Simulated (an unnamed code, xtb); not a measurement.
PBE against PBE0 for C2H7FSi, multiplicity 1. Each level is taken at its own relaxed geometries (xtb for GFN2-xTB; the unnamed code for the rest; where no basis is named, def2-TZVP; correlated levels with the program's default frozen cores; DFT functionals carry a dispersion term only where D3 is named).

The structure compared is the lowest at PBE0 among those that both levels reach and that pass the checks made (modes over 15 cm⁻¹, clear bonding, no singlet with degenerate open orbitals and, where defined, T1 under 0.022 for singlets or 0.03 for open shells and <S²> within 0.1 of the pure value). Its geometry at PBE:

```xyz
11

C     -1.5202    -0.4389    -0.1855
C      1.5700    -0.0483    -0.2664
F     -0.2560     2.0691     0.2109
Si    -0.0476     0.4810     0.5057
H     -1.4391    -1.5148     0.0330
H     -2.4565    -0.0739     0.2604
H     -1.5899    -0.3179    -1.2765
H      1.5511     0.0792    -1.3588
H      1.7704    -1.1091    -0.0510
H      2.4078     0.5410     0.1331
H      0.0102     0.3327     1.9948
```
Charge 0, spin multiplicity 1.

```json
[
 {"quantity": "CC[SiH2]F (C1) above C[SiH](C)F (Cs) (kcal/mol)", "GFN2-xTB": "-4.3", "PBE": "14.9", "PBE0": "___", "MP2": "14.8"},
 {"quantity": "FCC[SiH3] (C1) above C[SiH](C)F (Cs) (kcal/mol)", "GFN2-xTB": "37.3", "PBE": "62.6", "PBE0": "___", "MP2": "68.3"},
 {"quantity": "C[C@@H](F)[SiH3] (C1) above C[SiH](C)F (Cs) (kcal/mol)", "GFN2-xTB": "38.3", "PBE": "65.3", "PBE0": "___", "MP2": "72.2"},
 {"quantity": "C[SiH2]CF (C1) above C[SiH](C)F (Cs) (kcal/mol)", "GFN2-xTB": "44.5", "PBE": "57.9", "PBE0": "___", "MP2": "64.8"},
 {"quantity": "mean C–H bond (Å)", "GFN2-xTB": "1.086", "PBE": "1.100", "PBE0": "___", "MP2": "1.092"},
 {"quantity": "mean C–Si bond (Å)", "GFN2-xTB": "1.893", "PBE": "1.869", "PBE0": "___", "MP2": "1.859"},
 {"quantity": "mean F–Si bond (Å)", "GFN2-xTB": "1.621", "PBE": "1.629", "PBE0": "___", "MP2": "1.611"},
 {"quantity": "mean Si–H bond (Å)", "GFN2-xTB": "1.459", "PBE": "1.498", "PBE0": "___", "MP2": "1.479"},
 {"quantity": "highest mode (cm⁻¹)", "GFN2-xTB": "3052", "PBE": "3058", "PBE0": "3139", "MP2": "3168"},
 {"quantity": "harmonic zero-point energy (kcal/mol)", "GFN2-xTB": "52.73", "PBE": "51.77", "PBE0": "53.28", "MP2": "53.92"}
]
```

### Question
Estimate the withheld PBE0 values from the levels shown.

### Answer

- CC[SiH2]F (C1) above C[SiH](C)F (Cs) (kcal/mol), PBE0: 15.0
- FCC[SiH3] (C1) above C[SiH](C)F (Cs) (kcal/mol), PBE0: 64.0
- C[C@@H](F)[SiH3] (C1) above C[SiH](C)F (Cs) (kcal/mol), PBE0: 67.4
- C[SiH2]CF (C1) above C[SiH](C)F (Cs) (kcal/mol), PBE0: 59.8
- mean C–H bond (Å), PBE0: 1.093
- mean C–Si bond (Å), PBE0: 1.857
- mean F–Si bond (Å), PBE0: 1.609
- mean Si–H bond (Å), PBE0: 1.488

PBE − PBE0: CC[SiH2]F (C1) above C[SiH](C)F (Cs) (kcal/mol) -0.1; FCC[SiH3] (C1) above C[SiH](C)F (Cs) (kcal/mol) -1.4; C[C@@H](F)[SiH3] (C1) above C[SiH](C)F (Cs) (kcal/mol) -2.1; C[SiH2]CF (C1) above C[SiH](C)F (Cs) (kcal/mol) -1.9; mean C–H bond (Å) +0.007; mean C–Si bond (Å) +0.011; mean F–Si bond (Å) +0.020; mean Si–H bond (Å) +0.010; highest mode (cm⁻¹) -80; harmonic zero-point energy (kcal/mol) -1.51.

Energy differences are electronic, without zero-point terms. The ab initio and DFT runs are restricted. MP2 started from a stationary point reached with PBE/def2-TZVP. Only some starts were tried; other isomers or loose complexes may lie lower. Modes are matched by rank, not by symmetry. 

PBE0 is itself an approximate functional, so these are differences between two approximations. Differences are taken before rounding.
Bonds are judged by distance (1.2 times the sum of covalent radii, 1.32 for bridging hydrogen, 1.5 where pieces are held stiffly; atoms across a flat four-ring of two O, N, S or halogen bridges, and doubly bridged s-block atoms, are not joined).
